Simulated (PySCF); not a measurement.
Isomers of C7H19NSi.

All values: PBE0/pcSseg-1 (PySCF) at PBE0-D3(BJ)/def2-SVP geometries, gas phase, one conformer each.

(1) Rank by the highest IAO charge on any atom, lowest value first.
A. `[CH3:1][CH:2]([CH3:3])[Si@@H:4]([NH2:5])[C:6]([CH3:7])([CH3:8])[CH3:9]` with C1–C2–Si4–N5 -44°, C2–Si4–N5–H -39° and -174°
B. `[CH3:1][SiH2:2][N:3]([CH:4]([CH3:5])[CH3:6])[CH:7]([CH3:8])[CH3:9]` with C1–Si2–N3–C4 102°, Si2–N3–C4–C5 71°, Si2–N3–C7–C8 -121°
C. `[CH3:1][CH2:2][C@@H:3]([CH3:4])[N:5]([SiH3:6])[CH:7]([CH3:8])[CH3:9]` with C1–C2–C3–C4 177°, C2–C3–N5–Si6 -69°, C3–N5–C7–C8 -67°

(2) Rank by HOMO energy, highest first.
A. `[CH3:1][SiH2:2][N:3]([CH:4]([CH3:5])[CH3:6])[CH:7]([CH3:8])[CH3:9]` with C1–Si2–N3–C4 102°, Si2–N3–C4–C5 71°, Si2–N3–C7–C8 -121°
B. `[CH3:1][CH2:2][C@@H:3]([CH3:4])[N:5]([SiH3:6])[CH:7]([CH3:8])[CH3:9]` with C1–C2–C3–C4 177°, C2–C3–N5–Si6 -69°, C3–N5–C7–C8 -67°
C. `[CH3:1][CH:2]([CH3:3])[Si@@H:4]([NH2:5])[C:6]([CH3:7])([CH3:8])[CH3:9]` with C1–C2–Si4–N5 -44°, C2–Si4–N5–H -39° and -174°

Results:

(1) C (+0.690 e), B (+0.861 e), A (+1.004 e).

(2) A (-6.04 eV), B (-6.22 eV), C (-7.01 eV).

All values together:

| SMILES | μ (D) | HOMO (eV) | LUMO (eV) | lowest IAO charge (e) | highest IAO charge (e) | lowest Hirshfeld charge (e) | highest Hirshfeld charge (e) |
| --- | --- | --- | --- | --- | --- | --- | --- |
| CC(C)N([SiH3])C(C)(C)C | 1.38 | -6.14 | 0.98 | -0.523 (N) | +0.685 (Si) | -0.166 (N) | +0.323 (Si) |
| CC(C)[Si@@H](N)C(C)(C)C | 0.67 | -7.01 | 0.90 | -0.834 (N) | +1.004 (Si) | -0.311 (N) | +0.378 (Si) |
| C[SiH2]N(C(C)C)C(C)C | 1.04 | -6.04 | 1.13 | -0.730 (C) | +0.861 (Si) | -0.219 (C) | +0.359 (Si) |
| CC(C)[C@H](C)[SiH2]N(C)C | 0.83 | -6.17 | 1.03 | -0.497 (N) | +0.852 (Si) | -0.169 (N) | +0.353 (Si) |
| CC[C@@H](C)N([SiH3])C(C)C | 1.15 | -6.22 | 0.92 | -0.520 (N) | +0.690 (Si) | -0.164 (N) | +0.329 (Si) |

Conformers: `[CH3:1][CH:2]([CH3:3])[N:4]([SiH3:5])[C:6]([CH3:7])([CH3:8])[CH3:9]` with C1–C2–N4–Si5 71°; `[CH3:1][CH:2]([CH3:3])[Si@@H:4]([NH2:5])[C:6]([CH3:7])([CH3:8])[CH3:9]` with C1–C2–Si4–N5 -44°, C2–Si4–N5–H -39° and -174°; `[CH3:1][SiH2:2][N:3]([CH:4]([CH3:5])[CH3:6])[CH:7]([CH3:8])[CH3:9]` with C1–Si2–N3–C4 102°, Si2–N3–C4–C5 71°, Si2–N3–C7–C8 -121°; `[CH3:1][CH:2]([CH3:3])[C@H:4]([CH3:5])[SiH2:6][N:7]([CH3:8])[CH3:9]` with C1–C2–C4–C5 58°, C2–C4–Si6–N7 -47°, C4–Si6–N7–C8 145°; `[CH3:1][CH2:2][C@@H:3]([CH3:4])[N:5]([SiH3:6])[CH:7]([CH3:8])[CH3:9]` with C1–C2–C3–C4 177°, C2–C3–N5–Si6 -69°, C3–N5–C7–C8 -67°.

Cost: 5 timed runs behind this (PBE0/pcSseg-1 NMR shielding; inputs of 28 atoms) took 67 s to 3 min of wall time each (median 2.2 min), on one thread of Arm Neoverse N1 or Intel Xeon at 2.5 GHz (where recorded). Some hosts were shared, so the times are rough.
